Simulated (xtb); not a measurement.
The xtb input for phosphorus nitride in a triplet state (an excited state, as the ground state is a singlet; xtb's electronic smearing leaves its frontier levels fractionally filled):
```
$ xtb mol.xyz --gfn 2 --uhf 2 --opt vtight --json

# file mol.xyz
2

N      0.73667214     0.04389029    -0.03046006
P     -0.76239884     0.00820046    -0.03509950
```

### Question
What is the computed total energy at the end of the optimisation (GFN2-xTB in xtb)?

### Answer
-5.261257 Ha

### Question
What is the computed dipole moment (GFN2-xTB)?

### Answer
0.90 D
